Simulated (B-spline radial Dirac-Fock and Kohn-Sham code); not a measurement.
# X-ray scattering factor of U³⁴⁺

System: U³⁴⁺, configuration [Kr] 4d10 4f12.

The run's input, task.json:

```json
{"items": [{
  "Z": 92,
  "q": 34,
  "cfg": [[1, 0, 2], [2, 0, 2], [2, 1, 6], [3, 0, 2], [3, 1, 6], [3, 2, 10], [4, 0, 2], [4, 1, 6], [4, 2, 10], [4, 3, 12]],
  "A": 238,
  "rrms": 5.8571,
  "do": ["scatter"],
  "s": [0.0, 0.05, 0.1, 0.15, 0.2, 0.25, 0.3, 0.35, 0.4, 0.45, 0.5, 0.6, 0.7, 0.8, 0.9, 1.0, 1.1, 1.2, 1.4, 1.6, 1.8, 2.0, 2.5, 3.0, 3.5, 4.0, 5.0, 6.0],
  "pz": [0, 0.1, 0.15, 0.22, 0.32, 0.46, 0.68, 1.0, 1.5, 2.2, 3.2, 4.6, 6.8, 10.0, 15.0, 22.0, 32.0, 47.0, 68.0, 100.0, 150.0],
  "hv_scatter": [2000, 10000, 20000, 30000, 50000, 100000, 200000, 500000]
}]}
```

Command: `python xray_run.py task.json out`

These are calculated numbers from a B-spline atomic structure program; the model is Dirac-Fock densities. f₀ is the Fourier transform of the spherical electron density, S the Waller-Hartree incoherent function, and s = sin θ/λ. The electron scattering factor follows from the Mott-Bethe formula f_e = 0.023934 Å⁻¹·(Z − f₀)/s².

| s (Å⁻¹) | f₀ | S | f_e (Å) |
| --- | --- | --- | --- |
| 0 | 58.000 | 0.000 | – |
| 0.05 | 57.920 | 0.056 | 326.264 |
| 0.1 | 57.683 | 0.224 | 82.134 |
| 0.15 | 57.290 | 0.501 | 36.922 |
| 0.2 | 56.747 | 0.882 | 21.094 |
| 0.25 | 56.060 | 1.361 | 13.763 |
| 0.3 | 55.236 | 1.930 | 9.777 |
| 0.35 | 54.286 | 2.580 | 7.369 |
| 0.4 | 53.220 | 3.303 | 5.801 |
| 0.45 | 52.049 | 4.088 | 4.722 |
| 0.5 | 50.787 | 4.925 | 3.946 |
| 0.6 | 48.039 | 6.715 | 2.923 |
| 0.7 | 45.083 | 8.598 | 2.292 |
| 0.8 | 42.023 | 10.510 | 1.869 |
| 0.9 | 38.955 | 12.403 | 1.567 |
| 1 | 35.964 | 14.242 | 1.341 |
| 1.1 | 33.117 | 16.008 | 1.165 |
| 1.2 | 30.464 | 17.692 | 1.023 |
| 1.4 | 25.861 | 20.817 | 0.808 |
| 1.6 | 22.245 | 23.657 | 0.652 |
| 1.8 | 19.529 | 26.269 | 0.535 |
| 2 | 17.534 | 28.691 | 0.446 |
| 2.5 | 14.418 | 33.968 | 0.297 |
| 3 | 12.311 | 38.117 | 0.212 |
| 3.5 | 10.410 | 41.263 | 0.159 |
| 4 | 8.709 | 43.678 | 0.125 |
| 5 | 6.329 | 47.183 | 0.082 |
| 6 | 5.134 | 49.635 | 0.058 |

f₀ starts at the number of electrons, 58, and has fallen to half at s ≈ 1.26 Å⁻¹. The sum of ⟨r²⟩ over the electrons is 4.319 bohr². For an ion f_e diverges as s goes to zero, because of the net charge.
